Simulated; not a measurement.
Start from `[F][Al]1[CH2][O]1` and change one atom or group to get `[NH2][Al]1[CH2][O]1`.

PBE0-D4/def2-TZVP geometries, multiplicity 1. Each molecule was computed in one conformer, which needn't be the lowest.

```json
{"property": "LUMO energy (PBE0/def2-TZVPP) / eV", "`[F][Al]1[CH2][O]1`": "-1.68"}
{"property": "HOMO–LUMO gap (B3LYP/def2-TZVPP) / eV", "`[F][Al]1[CH2][O]1`": "4.76"}
{"property": "LUMO energy (PBE/def2-TZVPP) / eV", "`[F][Al]1[CH2][O]1`": "-2.55"}
{"property": "HOMO–LUMO gap (ωB97M-V/def2-TZVPP) / eV", "`[F][Al]1[CH2][O]1`": "9.26"}
{"property": "size of the dipole moment (PBE/def2-TZVPP) / D", "`[F][Al]1[CH2][O]1`": "1.56"}
{"property": "zero-point energy (PBE0-D4/def2-TZVP) / kJ/mol", "`[F][Al]1[CH2][O]1`": "84.7"}
```

(1) Give the same properties after the change, and the shifts. (An estimate is asked.)

## Answers

(1) The calculation gave: 
| property | `[NH2][Al]1[CH2][O]1` | shift |
| --- | --- | --- |
| LUMO energy (PBE0/def2-TZVPP) / eV | -0.90 | 0.78 |
| HOMO–LUMO gap (B3LYP/def2-TZVPP) / eV | 4.92 | 0.16 |
| LUMO energy (PBE/def2-TZVPP) / eV | -1.73 | 0.82 |
| HOMO–LUMO gap (ωB97M-V/def2-TZVPP) / eV | 9.23 | -0.03 |
| size of the dipole moment (PBE/def2-TZVPP) / D | 3.42 | 1.86 |
| zero-point energy (PBE0-D4/def2-TZVP) / kJ/mol | 145.1 | 60.4 |

With PBE0 the HOMO rises by 0.64 eV and the LUMO rises by 0.78 eV, so the gap widens by about 0.14 eV. PBE moves the HOMO by 0.60 eV and ωB97M-V by 0.64 eV. The zero-point energy changes by 60.4 kJ/mol with +6 modes. Dipoles are sizes alone; their direction can turn.

B3LYP here is the variant with VWN-RPA as its local correlation; programs differ in this.

Positive LUMOs are unbound, so they and the gaps depend on the basis.

Wall times of runs on species here (6 to 8 atoms): PBE0-D4/def2-TZVPP single point (2 runs), 1.5 to 2.9 s each; B97M-V/def2-TZVPP single point (2 runs), 6 to 9.5 s each; wB97M-V/def2-TZVPP single point (2 runs), 6 to 11 s each; PBE0-D4/def2-TZVP relaxation (2 runs), 15 to 30 s each; PBE0-D4/def2-TZVP vibrational analysis (2 runs), 45 to 96 s each. They ran on 2 threads of Arm Neoverse V1 or Arm Neoverse V2. The hosts were shared, and the program was a development build.
